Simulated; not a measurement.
Neutral fermium, configuration [Rn] 5f12 7s2. All-electron calculation, scalar-relativistic Kohn-Sham, exchange-only PBE, spin-polarised, spherical densities, finite nucleus; open shells are filled with parallel spins first (spin-orbit coupling, left out, can overturn this in heavy ions); Fermi nuclear charge, rms radius 5.89 fm (estimated from 0.836 A^(1/3) + 0.57 fm). Program: a radial shooting solver on a logarithmic mesh with Libxc functionals.

Unscreened Slater integrals over Kohn-Sham orbitals (hartree). They are taken over the spin-up orbitals.

| integral | value |
|---|---|
| F0(7s,7s) | 0.23000 |
| F0(7s,5f) | 0.29701 |
| G3(7s,5f) | 0.013908 |
| F0(7s,6p) | 0.28920 |
| G1(7s,6p) | 0.026847 |
| F0(5f,5f) | 0.82252 |
| F2(5f,5f) | 0.40134 |
| F4(5f,5f) | 0.26042 |
| F6(5f,5f) | 0.19072 |
| F0(5f,6p) | 0.63766 |
| F2(5f,6p) | 0.27314 |
| G2(5f,6p) | 0.17715 |
| G4(5f,6p) | 0.12974 |
| F0(6p,6p) | 0.56034 |
| F2(6p,6p) | 0.30401 |

Derived for the open shells (J is the average intra-shell exchange parameter used in DFT+U). 5f: F4/F2 = 0.649, F6/F2 = 0.475, J = (286 F2 + 195 F4 + 250 F6)/6435 = 0.03314 hartree.

Cost: the calculation behind this took 0.5 s (wall time) on one thread (processor not recorded).
